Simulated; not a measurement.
Reactions of CH7AlSi2, SMILES `[SiH3][Al]1[CH2][SiH2]1`.

Calculated with an electronic-structure code (gas phase, PBE0-D4/def2-TZVP geometries, no zero-point term in ΔE). CCSD(T)/CBS adds triple-zeta CCSD(T) − MP2 to the extrapolated MP2 energy (def2 sets, frozen cores). This one scheme is used for every species, atoms too. Double bonds are as drawn, so ΔE can hold a change between cis and trans. Open shells (•) are unrestricted, without spin–orbit coupling. Spin–orbit coupling would lower the free atoms: a little for Al, C, Si. For Ge outer-core shells are correlated without core-valence functions, so the limit isn't a true one: a few kJ/mol of doubt a bond, and 10 to 20 or more in all where bonds break to atoms. Scalar relativity is left out up to krypton. One conformer a species, not always the lowest.

(1) Order these by ΔE at CCSD(T)/CBS, lowest first. (Best estimate.)
A. `[SiH3][Al]1[CH2][SiH2]1` + H₂S → `[SH][Al]1[CH2][SiH2]1` + SiH₄
B. `[SiH3][Al]1[CH2][SiH2]1` + `F[SiH2]P` → `F[SiH2]P[SiH3]` + `[CH2]1[AlH][SiH2]1`
C. `[SiH3][Al]1[CH2][SiH2]1` + `C=N[SiH2]N` → `C=N[SiH2]N[SiH3]` + `[CH2]1[AlH][SiH2]1`
D. `[SiH3][Al]1[CH2][SiH2]1` + `[OH][GeH]([F])[F]` → `[F][GeH]([F])[O][SiH3]` + `[CH2]1[AlH][SiH2]1`
E. `[SiH3][Al]1[CH2][SiH2]1` + `F/C=C\S` → `F/C=C/[SiH3]` + `[SH][Al]1[CH2][SiH2]1`
F. `[SiH3][Al]1[CH2][SiH2]1` + `C[SiH2]F` → `[CH2]1[AlH][SiH2]1` + `F[SiH2]C[SiH3]`
G. `[SiH3][Al]1[CH2][SiH2]1` + `OB(F)O[SiH3]` → `[F][Al]1[CH2][SiH2]1` + `OB([SiH3])O[SiH3]`
H. `[SiH3][Al]1[CH2][SiH2]1` → Al• + C• + 7 H• + 2 Si•

Largest T1 diagnostic: 0.018, for Al•.

Answers

(1) E (-36.7 kcal/mol), A (-24.6 kcal/mol), D (-19.2 kcal/mol), C (-9.0 kcal/mol), B (-2.7 kcal/mol), G (-0.4 kcal/mol), F (+3.7 kcal/mol), H (+787.8 kcal/mol).

Wall-clock times of runs on species here (3 to 13 atoms): PBE0-D4/def2-TZVP relaxation (18 runs), 0.6 s to 2.1 min each; PBE0-D4/def2-TZVP vibrational analysis (15 runs), 2.9 s to 4.2 min each. They ran on 2 to 4 threads of various AMD EPYC, Arm Neoverse and Intel Xeon processors (where recorded). Some hosts were shared with other jobs. The program was a development build.
